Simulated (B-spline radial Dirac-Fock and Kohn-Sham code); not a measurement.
Md³⁺: scattering cross sections and density moments

System: the Md³⁺ ion, configuration [Rn] 5f10 7s2 (not the ground configuration).

Input file task.json (cfg lists n, l and occupation; rrms is the nuclear radius in fm):

```json
{"items": [{
  "Z": 101,
  "q": 3,
  "cfg": [[1, 0, 2], [2, 0, 2], [2, 1, 6], [3, 0, 2], [3, 1, 6], [3, 2, 10], [4, 0, 2], [4, 1, 6], [4, 2, 10], [4, 3, 14], [5, 0, 2], [5, 1, 6], [5, 2, 10], [5, 3, 10], [6, 0, 2], [6, 1, 6], [7, 0, 2]],
  "A": 258,
  "rrms": 5.8921,
  "do": ["scatter"],
  "s": [0.0, 0.05, 0.06, 0.08, 0.1, 0.12, 0.16, 0.2, 0.25, 0.31, 0.39, 0.49, 0.62, 0.78, 0.99, 1.25, 1.57, 1.98, 2.5, 3.15, 3.97, 5.0, 6.3],
  "pz": [0, 0.1, 0.14, 0.2, 0.28, 0.39, 0.55, 0.78, 1.1, 1.5, 2.2, 3.0, 4.3, 6.0, 8.5, 12.0, 17.0, 24.0, 33.0, 47.0, 66.0],
  "hv_scatter": [1000, 2000, 5000, 10000, 20000, 50000, 200000, 1000000]
}]}
```

Command: `python xray_run.py task.json out`

Calculated with an atomic code on a B-spline grid, using relativistic Hartree-Fock (Dirac-Fock) wave functions, averaged over the configuration.

```
Sum of ⟨r⟩                          : 50.85 bohr
Sum of ⟨r²⟩                         : 58.91 bohr²
Sum of ⟨1/r⟩                        : 937.07 per bohr
Langevin diamagnetic susceptibility : -46.7 × 10⁻⁶ cm³/mol
Lamb shielding (α²/3)Σ⟨1/r⟩         : 16630 ppm
```

Coherent scattering is the Thomson cross section weighted by f₀², without anomalous dispersion; incoherent scattering is Klein-Nishina weighted by S. The Lamb formula is the non-relativistic shielding expression. Electron correlation is left out.

```tsv
hν (keV)	coherent (b)	incoherent (b)	incoherent per electron (b)
1	6215	1.023	0.0104
2	5790	3.074	0.0314
5	4287	8.961	0.0914
10	2658	16.46	0.168
20	1331	26.14	0.267
50	385.8	36.74	0.375
200	39.04	36.12	0.369
1000	1.976	20.40	0.208
```

Incoherent scattering overtakes coherent scattering between 200 and 1000 keV.
